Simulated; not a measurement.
# Nudged elastic band run: C2H6ClGeN

input.yaml

```yaml
crystal:
  periodic: [false, false, false]
  atoms:
    - { symbol: "N", position_ang: [0.002638, 2.23744, 1.385924] }
    - { symbol: C, position_ang: [0.364175, 1.042571, 1.140681] }
    - { symbol: Ge, position_ang: [-0.67707, -0.330933, 0.157526] }
    - { symbol: C, position_ang: [0.425996, -1.072238, -1.314224] }
    - { symbol: Cl, position_ang: [1.912848, -1.847956, -0.631933] }
    - { symbol: H, position_ang: [-0.935981, 2.433098, 1.009446] }
    - { symbol: H, position_ang: [1.36331, 0.735752, 1.502615] }
    - { symbol: H, position_ang: [-1.085525, -1.495507, 1.082332] }
    - { symbol: H, position_ang: [-1.935565, 0.362321, -0.422031] }
    - { symbol: H, position_ang: [-0.119495, -1.837892, -1.882763] }
    - { symbol: H, position_ang: [0.749968, -0.283555, -2.006974] }
basis:
  gaussian: { orbitals: def2-SVP }
hamiltonian:
  xc: b3lyp
neb:
  order_check: false
  images: 7
  f_tol: 0.05
  max_iterations: 60
  final_atoms:
    - { symbol: "N", position_ang: [0.36232447, 1.63208092, 1.55974136] }
    - { symbol: C, position_ang: [0.17795951, 1.4845897, 0.27874822] }
    - { symbol: Ge, position_ang: [-0.82408291, -0.14324716, -0.20551441] }
    - { symbol: C, position_ang: [0.3614119, -1.21134278, -1.37872093] }
    - { symbol: Cl, position_ang: [1.80512062, -1.79073449, -0.44937367] }
    - { symbol: H, position_ang: [0.04680887, 1.00073553, 2.31480143] }
    - { symbol: H, position_ang: [0.8869291, 2.4388132, 1.91286654] }
    - { symbol: H, position_ang: [-1.25486631, -1.04060418, 0.9992823] }
    - { symbol: H, position_ang: [-2.07565946, 0.26604736, -1.01654889] }
    - { symbol: H, position_ang: [-0.14987912, -2.09538231, -1.78271659] }
    - { symbol: H, position_ang: [0.72923233, -0.59785479, -2.21196637] }
  initial_path:
    images:
      - { positions_ang: [[0.002638, 2.23744, 1.385924], [0.364175, 1.042571, 1.140681], [-0.67707, -0.330933, 0.157526], [0.425996, -1.072238, -1.314224], [1.912848, -1.847956, -0.631933], [-0.935981, 2.433098, 1.009446], [1.36331, 0.735752, 1.502615], [-1.085525, -1.495507, 1.082332], [-1.935565, 0.362321, -0.422031], [-0.119495, -1.837892, -1.882763], [0.749968, -0.283555, -2.006974]] }
      - { positions_ang: [[0.01311514, 2.13988317, 1.4544899], [0.39185478, 1.05562569, 1.04740519], [-0.67461758, -0.30357095, 0.09487009], [0.44349879, -1.11336925, -1.32575983], [1.86411297, -1.91531165, -0.60219558], [-0.95068995, 2.29020507, 1.23859218], [1.35437446, 1.02985741, 1.46616808], [-1.10810316, -1.41217299, 1.05819855], [-1.8986799, 0.39683913, -0.51227493], [-0.14673398, -1.87289866, -1.87385171], [0.7771674, -0.35198596, -2.02504294]] }
      - { positions_ang: [[0.02359229, 2.04232633, 1.5230558], [0.41953457, 1.06868038, 0.95412939], [-0.67216517, -0.2762089, 0.03221417], [0.46100158, -1.15450051, -1.33729565], [1.81537794, -1.98266729, -0.57245816], [-0.96539889, 2.14731215, 1.46773836], [1.34543893, 1.32396282, 1.42972116], [-1.13068131, -1.32883898, 1.0340651], [-1.86179479, 0.43135726, -0.60251885], [-0.17397295, -1.90790532, -1.86494043], [0.80436681, -0.42041692, -2.04311188]] }
      - { positions_ang: [[0.03406943, 1.9447695, 1.5916217], [0.44721435, 1.08173508, 0.86085358], [-0.66971275, -0.24884686, -0.03044174], [0.47850438, -1.19563176, -1.34883148], [1.76664291, -2.05002294, -0.54272074], [-0.98010784, 2.00441922, 1.69688455], [1.33650339, 1.61806822, 1.39327424], [-1.15325947, -1.24550498, 1.00993165], [-1.82490969, 0.46587538, -0.69276278], [-0.20121193, -1.94291198, -1.85602914], [0.83156621, -0.48884789, -2.06118082]] }
      - { positions_ang: [[0.04454657, 1.84721267, 1.6601876], [0.47489413, 1.09478977, 0.76757777], [-0.66726033, -0.22148481, -0.09309766], [0.49600717, -1.23676302, -1.3603673], [1.71790788, -2.11737858, -0.51298332], [-0.99481679, 1.86152629, 1.92603073], [1.32756786, 1.91217363, 1.35682732], [-1.17583762, -1.16217097, 0.9857982], [-1.78802459, 0.50039351, -0.78300671], [-0.22845091, -1.97791864, -1.84711786], [0.85876562, -0.55727885, -2.07924976]] }
      - { positions_ang: [[0.12399104, 1.79342973, 1.63507604], [0.40066048, 1.19223975, 0.64537039], [-0.70646597, -0.2019254, -0.12120185], [0.46235835, -1.23040796, -1.36495571], [1.73971106, -2.03571756, -0.49708091], [-0.73441037, 1.6463286, 2.0232234], [1.21740817, 2.04383353, 1.49583712], [-1.19559479, -1.13177927, 0.98916922], [-1.85993331, 0.44180697, -0.84139226], [-0.20880796, -2.00728456, -1.83101754], [0.8263823, -0.56742283, -2.11242891]] }
      - { positions_ang: [[0.20343552, 1.73964679, 1.60996448], [0.32642682, 1.28968973, 0.523163], [-0.74567162, -0.18236599, -0.14930604], [0.42870954, -1.2240529, -1.36954412], [1.76151425, -1.95405654, -0.48117849], [-0.47400396, 1.43113091, 2.12041608], [1.10724848, 2.17549342, 1.63484693], [-1.21535196, -1.10138757, 0.99254025], [-1.93184203, 0.38322044, -0.8997778], [-0.18916501, -2.03665047, -1.81491722], [0.79399897, -0.57756682, -2.14560807]] }
      - { positions_ang: [[0.28287999, 1.68586385, 1.58485292], [0.25219317, 1.38713971, 0.40095561], [-0.78487726, -0.16280658, -0.17741022], [0.39506072, -1.21769784, -1.37413252], [1.78331743, -1.87239551, -0.46527608], [-0.21359754, 1.21593322, 2.21760876], [0.99708879, 2.30715331, 1.77385673], [-1.23510914, -1.07099588, 0.99591128], [-2.00375074, 0.3246339, -0.95816335], [-0.16952206, -2.06601639, -1.7988169], [0.76161565, -0.58771081, -2.17878722]] }
      - { positions_ang: [[0.36232447, 1.63208092, 1.55974136], [0.17795951, 1.4845897, 0.27874822], [-0.82408291, -0.14324716, -0.20551441], [0.3614119, -1.21134278, -1.37872093], [1.80512062, -1.79073449, -0.44937367], [0.04680887, 1.00073553, 2.31480143], [0.8869291, 2.4388132, 1.91286654], [-1.25486631, -1.04060418, 0.9992823], [-2.07565946, 0.26604736, -1.01654889], [-0.14987912, -2.09538231, -1.78271659], [0.72923233, -0.59785479, -2.21196637]] }
```

Command:

```bash
$ dft run input.yaml --threads 2 --pin off --max-ram 3072MiB --backend cpu --events-out ev --progress --plain --runs-dir out
```

Output, in part (warnings, iteration lines, the closing report on the highest movable image, with atoms numbered from 0):

```
NEB end point (image 0): max|allowed force component| = 6.655e-3 eV/Å (the criterion of neb.relax_end_points is 1.000e-2)
NEB end point (image 8): max|allowed force component| = 1.575e-2 eV/Å (the criterion of neb.relax_end_points is 1.000e-2)
NEB iter   1: max|band force component| = 1.129e1 eV/Å  barrier→ = 4.5130 eV  barrier← = 3.1313 eV  Δτ_max = 0.1991 Å  (250 SCF iters)
NEB iter   2: max|band force component| = 3.399e0 eV/Å  barrier→ = 3.2711 eV  barrier← = 1.8894 eV  Δτ_max = 0.1980 Å  (221 SCF iters)
NEB iter   3: max|band force component| = 2.492e0 eV/Å  barrier→ = 3.1455 eV  barrier← = 1.7638 eV  Δτ_max = 0.1979 Å  (220 SCF iters)
NEB iter   4: max|band force component| = 2.179e0 eV/Å  barrier→ = 2.6111 eV  barrier← = 1.2294 eV  Δτ_max = 0.1173 Å  (220 SCF iters)
NEB iter   5: max|band force component| = 1.242e0 eV/Å  barrier→ = 2.5321 eV  barrier← = 1.1504 eV  Δτ_max = 0.0892 Å  (218 SCF iters)
NEB iter   6: max|band force component| = 2.758e0 eV/Å  barrier→ = 2.6572 eV  barrier← = 1.2755 eV  CI = image 4  Δτ_max = 0.2000 Å  (222 SCF iters)
NEB iter   7: max|band force component| = 1.958e0 eV/Å  barrier→ = 3.3694 eV  barrier← = 1.9876 eV  CI = image 4  Δτ_max = 0.1975 Å  (218 SCF iters)
NEB iter   8: max|band force component| = 2.051e0 eV/Å  barrier→ = 3.6143 eV  barrier← = 2.2326 eV  CI = image 4  Δτ_max = 0.0999 Å  (213 SCF iters)
NEB iter   9: max|band force component| = 6.332e-1 eV/Å  barrier→ = 3.5568 eV  barrier← = 2.1751 eV  CI = image 4  Δτ_max = 0.1410 Å  (213 SCF iters)
NEB iter  10: max|band force component| = 2.229e-1 eV/Å  barrier→ = 3.5445 eV  barrier← = 2.1628 eV  CI = image 4  Δτ_max = 0.1790 Å  (214 SCF iters)
NEB iter  11: max|band force component| = 3.510e-1 eV/Å  barrier→ = 3.5207 eV  barrier← = 2.1389 eV  CI = image 4  Δτ_max = 0.0896 Å  (218 SCF iters)
NEB iter  12: max|band force component| = 2.584e-1 eV/Å  barrier→ = 3.5155 eV  barrier← = 2.1338 eV  CI = image 4  Δτ_max = 0.0894 Å  (217 SCF iters)
NEB iter  13: max|band force component| = 4.037e-1 eV/Å  barrier→ = 3.5089 eV  barrier← = 2.1272 eV  CI = image 4  Δτ_max = 0.0447 Å  (210 SCF iters)
NEB iter  14: max|band force component| = 2.060e-1 eV/Å  barrier→ = 3.5054 eV  barrier← = 2.1237 eV  CI = image 4  Δτ_max = 0.0894 Å  (211 SCF iters)
NEB iter  15: max|band force component| = 1.712e-1 eV/Å  barrier→ = 3.4989 eV  barrier← = 2.1172 eV  CI = image 4  Δτ_max = 0.1788 Å  (214 SCF iters)
NEB iter  16: max|band force component| = 1.692e-1 eV/Å  barrier→ = 3.4880 eV  barrier← = 2.1063 eV  CI = image 4  Δτ_max = 0.0894 Å  (220 SCF iters)
NEB iter  17: max|band force component| = 1.508e-1 eV/Å  barrier→ = 3.4839 eV  barrier← = 2.1021 eV  CI = image 4  Δτ_max = 0.0893 Å  (217 SCF iters)
NEB iter  18: max|band force component| = 1.038e-1 eV/Å  barrier→ = 3.4806 eV  barrier← = 2.0989 eV  CI = image 4  Δτ_max = 0.0893 Å  (212 SCF iters)
NEB iter  19: max|band force component| = 9.833e-2 eV/Å  barrier→ = 3.4783 eV  barrier← = 2.0966 eV  CI = image 4  Δτ_max = 0.0884 Å  (210 SCF iters)
NEB iter  20: max|band force component| = 9.746e-2 eV/Å  barrier→ = 3.4770 eV  barrier← = 2.0953 eV  CI = image 4  Δτ_max = 0.0247 Å  (210 SCF iters)
NEB iter  21: max|band force component| = 6.849e-2 eV/Å  barrier→ = 3.4766 eV  barrier← = 2.0948 eV  CI = image 4  Δτ_max = 0.0189 Å  (210 SCF iters)
NEB iter  22: max|band force component| = 3.914e-2 eV/Å  barrier→ = 3.4763 eV  barrier← = 2.0946 eV  CI = image 4  Δτ_max = 0.0423 Å  (364 SCF iters)
NEB iter  23: max|band force component| = 3.932e-1 eV/Å  barrier→ = 3.4779 eV  barrier← = 2.0962 eV  CI = image 4  Δτ_max = 0.0212 Å  (32 SCF iters)
NEB iter  24: max|band force component| = 4.269e-1 eV/Å  barrier→ = 3.4762 eV  barrier← = 2.0945 eV  CI = image 4  Δτ_max = 0.0295 Å  (204 SCF iters)
NEB iter  25: max|band force component| = 7.555e-2 eV/Å  barrier→ = 3.4759 eV  barrier← = 2.0942 eV  CI = image 4  Δτ_max = 0.0151 Å  (199 SCF iters)
NEB iter  26: max|band force component| = 3.679e-2 eV/Å  barrier→ = 3.4758 eV  barrier← = 2.0940 eV  CI = image 4  Δτ_max = 0.0000 Å  (374 SCF iters)
Total energy: -72686.07671131 eV, -2671.1640507483 hartree
Atom 0 at     0.265144     1.653264     1.785789 Å, force     0.001699     0.009175    -0.004017 eV/Å
Atom 1 at     0.193440     1.420856     0.495133 Å, force    -0.001890     0.004012     0.003041 eV/Å
Atom 2 at    -0.829495    -0.086390    -0.293251 Å, force    -0.005040    -0.006585     0.000347 eV/Å
Atom 3 at     0.443430    -1.255601    -1.259989 Å, force     0.004526     0.001260     0.000134 eV/Å
Atom 4 at     1.673799    -1.933140    -0.118801 Å, force    -0.003511     0.001276     0.000073 eV/Å
Atom 5 at    -0.168621     1.082119     2.548320 Å, force     0.001068    -0.002333    -0.001793 eV/Å
Atom 6 at     0.976769     2.302735     1.110791 Å, force     0.000137    -0.007046     0.001283 eV/Å
Atom 7 at    -1.533468    -0.903885     0.827656 Å, force     0.000679    -0.001671    -0.001760 eV/Å
Atom 8 at    -1.868982     0.448407    -1.305894 Å, force     0.001511     0.002447     0.002857 eV/Å
Atom 9 at    -0.068362    -2.100567    -1.740304 Å, force     0.000170    -0.000055     0.000036 eV/Å
Atom 10 at     0.981644    -0.684696    -2.028850 Å, force     0.000651    -0.000482    -0.000199 eV/Å
Dipole moment:    -0.223056     0.003889     0.002307 e Å
```

It converged. The band force fell under the threshold earlier too, but the program's further tests of the path sent the band on. The profile has 2 maxima (images 2, 4) with wells between them (image 3): this band takes more than one step, which may be the mechanism or a detour left from its start path. Neighbouring images differ by up to 3.5 eV, so the band resolves the path poorly. A vibrational analysis at the climbing image gives one clearly imaginary mode, 2060i cm⁻¹: a first-order saddle point. The orbitals stay closed-shell, which can raise the energy where a bond breaks towards radicals; this wasn't checked here.

Final band (atoms are numbered from 1 in the order of the input):

| image | path coordinate (Å) | energy (kcal/mol) | C2–H7 (Å) | N1–H7 (Å) |
| --- | --- | --- | --- | --- |
| 0 | 0.00 | 0.0 | 1.11 | 2.03 |
| 1 | 1.19 | 0.5 | 1.11 | 2.03 |
| 2 | 2.38 | 0.8 | 1.11 | 2.03 |
| 3 | 3.57 | 0.3 | 1.11 | 2.03 |
| 4 | 4.75 | 80.2 | 1.33 | 1.18 |
| 5 | 5.06 | 61.2 | 1.59 | 1.04 |
| 6 | 5.36 | 38.9 | 1.84 | 1.01 |
| 7 | 5.66 | 32.2 | 2.00 | 1.02 |
| 8 | 5.97 | 31.9 | 2.02 | 1.03 |

The run took 5.3 min on 2 threads of AMD EPYC 9R45 96-Core Processor (Zen 5), on a shared host, peak memory 0.37 GiB.
